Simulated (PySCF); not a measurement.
Isomers of C4H13PSi2, mass 148.029 u with the commonest isotopes. Level of theory: PySCF, PBE0-D3(BJ)/def2-SVP geometry optimisation, gas phase. One conformer each, none proved a minimum here; rigid rotors.

**Question.** Order these by rotational constant C, smallest first.
A. `[PH2:1][SiH2:2][SiH2:3][CH:4]1[CH2:5][CH2:6][CH2:7]1` with H–P1–Si2–Si3 -46° and 48°, P1–Si2–Si3–C4 177°, Si2–Si3–C4–C5 -168°, Si3–C4–C5–C6 99°, C4–C5–C6–C7 17°, C5–C6–C7–C4 -17°, Si3–C4–C7–C6 -100°
B. `[CH3:1][Si@@H:2]1[CH2:3][CH2:4][CH2:5][Si@@H:6]1[PH2:7]` with C5–Si6–P7–H -179° and 87°, C1–Si2–C3–C4 -90°, Si2–C3–C4–C5 -53°, C3–C4–C5–Si6 54°, C4–C5–Si6–P7 81°
C. `[SiH3:1][PH:2][SiH2:3][CH:4]1[CH2:5][CH2:6][CH2:7]1` with Si1–P2–Si3–C4 -75°, P2–Si3–C4–C5 72°, Si3–C4–C5–C6 140°, C4–C5–C6–C7 -18°, C5–C6–C7–C4 18°, Si3–C4–C7–C6 -141°
D. `[H]/P=C(/[SiH3])[Si](C)(C)C`

**Answer.** A (511.6 MHz), C (652.0 MHz), D (834.1 MHz), B (891.6 MHz).

**Question.** Order these by radius of gyration √(Σ m r²/M), smallest first.
A. `[CH3:1][Si@@H:2]1[CH2:3][CH2:4][CH2:5][Si@@H:6]1[PH2:7]` with C5–Si6–P7–H -179° and 87°, C1–Si2–C3–C4 -90°, Si2–C3–C4–C5 -53°, C3–C4–C5–Si6 54°, C4–C5–Si6–P7 81°
B. `[CH2:1]=[C:2]([CH3:3])[SiH2:4][PH:5][SiH2:6][CH3:7]` with C1–C2–Si4–P5 -8°, C2–Si4–P5–Si6 178°, Si4–P5–Si6–C7 169°
C. `[PH2:1][SiH2:2][SiH2:3][CH:4]1[CH2:5][CH2:6][CH2:7]1` with H–P1–Si2–Si3 -46° and 48°, P1–Si2–Si3–C4 177°, Si2–Si3–C4–C5 -168°, Si3–C4–C5–C6 99°, C4–C5–C6–C7 17°, C5–C6–C7–C4 -17°, Si3–C4–C7–C6 -100°
D. `[SiH3:1][PH:2][SiH2:3][CH:4]1[CH2:5][CH2:6][CH2:7]1` with Si1–P2–Si3–C4 -75°, P2–Si3–C4–C5 72°, Si3–C4–C5–C6 140°, C4–C5–C6–C7 -18°, C5–C6–C7–C4 18°, Si3–C4–C7–C6 -141°
E. `[H]/P=C(/[SiH3])[Si](C)(C)C`

**Answer.** A (2.081 Å), E (2.159 Å), D (2.339 Å), B (2.612 Å), C (2.641 Å).

**Question.** Order these by rotational constant A, smallest first.
A. `[CH3:1][Si@@H:2]1[CH2:3][CH2:4][CH2:5][Si@@H:6]1[PH2:7]` with C5–Si6–P7–H -179° and 87°, C1–Si2–C3–C4 -90°, Si2–C3–C4–C5 -53°, C3–C4–C5–Si6 54°, C4–C5–Si6–P7 81°
B. `[PH2:1][SiH2:2][SiH2:3][CH:4]1[CH2:5][CH2:6][CH2:7]1` with H–P1–Si2–Si3 -46° and 48°, P1–Si2–Si3–C4 177°, Si2–Si3–C4–C5 -168°, Si3–C4–C5–C6 99°, C4–C5–C6–C7 17°, C5–C6–C7–C4 -17°, Si3–C4–C7–C6 -100°
C. `[CH2:1]=[C:2]([CH3:3])[SiH2:4][PH:5][SiH2:6][CH3:7]` with C1–C2–Si4–P5 -8°, C2–Si4–P5–Si6 178°, Si4–P5–Si6–C7 169°
D. `[H]/P=C(/[SiH3])[Si](C)(C)C`
E. `[SiH3:1][PH:2][SiH2:3][CH:4]1[CH2:5][CH2:6][CH2:7]1` with Si1–P2–Si3–C4 -75°, P2–Si3–C4–C5 72°, Si3–C4–C5–C6 140°, C4–C5–C6–C7 -18°, C5–C6–C7–C4 18°, Si3–C4–C7–C6 -141°

**Answer.** D (1598 MHz), A (1704 MHz), E (2376 MHz), B (4095 MHz), C (4286 MHz).

| SMILES | point group | Ia (u·Å²) | Ib (u·Å²) | Ic (u·Å²) | κ | μa (D) | μb (D) | μc (D) |
| --- | --- | --- | --- | --- | --- | --- | --- | --- |
| [SiH3]P[SiH2]C1CCC1 | C1 | 212.74 | 632.08 | 775.15 | -0.83 | 1.11 | 0.38 | 0.43 |
| C[Si@@H]1CCC[Si@@H]1P | C1 | 296.50 | 419.11 | 566.81 | -0.23 | 0.55 | 0.29 | 0.10 |
| P[SiH2][SiH2]C1CCC1 | C1 | 123.40 | 953.19 | 987.75 | -0.99 | 1.83 | 0.23 | 0.14 |
| [H]/P=C(/[SiH3])[Si](C)(C)C | near Cs | 316.24 | 457.42 | 605.91 | -0.29 | 1.61 | 0.05 | 0.01 |
| C=C(C)[SiH2]P[SiH2]C | C1 | 117.90 | 905.00 | 996.91 | -0.97 | 0.09 | 0.16 | 0.69 |

Cost: 5 timed runs behind this (PBE0-D3(BJ)/def2-SVP geometry optimisation; inputs of 20 atoms) took 3 to 9.7 min of wall time each (median 6.5 min), on one thread of Arm Neoverse N1 or Intel Xeon at 2.5 GHz (where recorded). Some hosts were shared, so the times are rough.
